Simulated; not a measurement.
H3BOSi, SMILES `B[Si]O` (lower singlet) (charge 0, multiplicity 1). This singlet lies 0.48 eV below the relaxed triplet at the level frozen-core CCSD(T)/cc-pVTZ.

Z-matrix (Å, degrees):
```
Si
O 1 1.6653
H 2 0.9605 1 113.29
B 1 2.0192 2 100.35 3 179.99
H 4 1.2008 1 121.43 2 96.34
H 4 1.2008 5 116.02 1 -167.99
```
Charge 0, multiplicity 1.

The restricted HF start is unstable towards unrestricted orbitals.

Problem. Give the natural occupations of the active orbitals, the CASSCF energy and the corrected energy for frozen-core SC-NEVPT2@CASSCF(6e,6o)/cc-pVTZ // PBE0-D3(BJ)/def2-TZVP.

Solution. 
```yaml
natural_occupations: 1.98, 1.98, 1.98, 0.02, 0.02, 0.02
CASSCF energy: -390.3278 Ha
corrected_energy: -390.6475 Ha
```
